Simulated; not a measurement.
Consider the formal exchange of groups at a B–B bond: `BBC` + `OC(F)CF` → `B[C@@H](F)[C@H](O)F` + `BC`.

Isolated molecules relaxed with PBE0-D4/def2-TZVP; ΔE leaves out vibrations. CCSD(T)/CBS adds triple-zeta CCSD(T) − MP2 to the extrapolated MP2 energy (def2 sets, frozen cores). This one scheme is used for every species. DFT in def2-TZVPP. Each species was taken in one conformer, which may not be the lowest.

CCSD(T)/CBS gives +0.1 kcal/mol.

Q: Another level gave +3.2 kcal/mol. Which?
A. PBE/def2-TZVPP
B. ωB97X-V/def2-TZVPP
C. SCS-MP2/def2-TZVPP
D. PBE0/def2-TZVPP

A: A. PBE 3.2, PBE0 2.2, ωB97X-V 0.2, SCS-MP2/def2-TZVPP -1.2 kcal/mol.

Largest T1 diagnostic among the species: 0.012.

From PBE to PBE0 (25 % exact exchange), in def2-TZVPP and without D4, ΔE moves by −1.0 kcal/mol.

CCSD(T)/CBS has its own doubt, a few kJ/mol and more with outer-core shells, so smaller differences from it don't rank the levels.

Wall-clock times of runs on species here: CCSD(T)/def2-TZVPP single point (4 runs), 7 s to 6.8 min each. They ran on 2 to 4 threads of various Arm Neoverse processors (where recorded). Some shared hosts; development build.
